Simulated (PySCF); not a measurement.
How the electrostatic solvation energy scales with the dielectric constant

System: H₂F₃GeN, singlet, geometry from GFN2-xTB. Level: PySCF with HF/6-31G. Sums are taken with unrounded values, so a last digit can differ.

IEF-PCM at a fixed geometry gives E(solvent) - E(gas) = -12.85 kcal/mol in dimethylsulfoxide (ε = 46.826). Other solvents: tetrahydrofuran (ε = 7.4257), chloroform (ε = 4.7113), n-hexane (ε = 1.8819).

Task: Estimate the other solvents by scaling with f(ε) = (ε - 1)/(2ε + 1) (Onsager, for a dipole).

Result: f = 0.4842 for dimethylsulfoxide; each estimate is -12.85 × f(ε)/0.4842.
| solvent | f(ε) | estimate (kcal/mol) | IEF-PCM run (kcal/mol) |
|---|---|---|---|
| tetrahydrofuran | 0.4054 | -10.76 | -10.69 |
| chloroform | 0.3561 | -9.45 | -9.35 |
| n-hexane | 0.1851 | -4.91 | -4.80 |
The scaling leaves out higher multipoles, the cavity's shape and the solute's polarisation. Cavity and dispersion terms are in neither column.
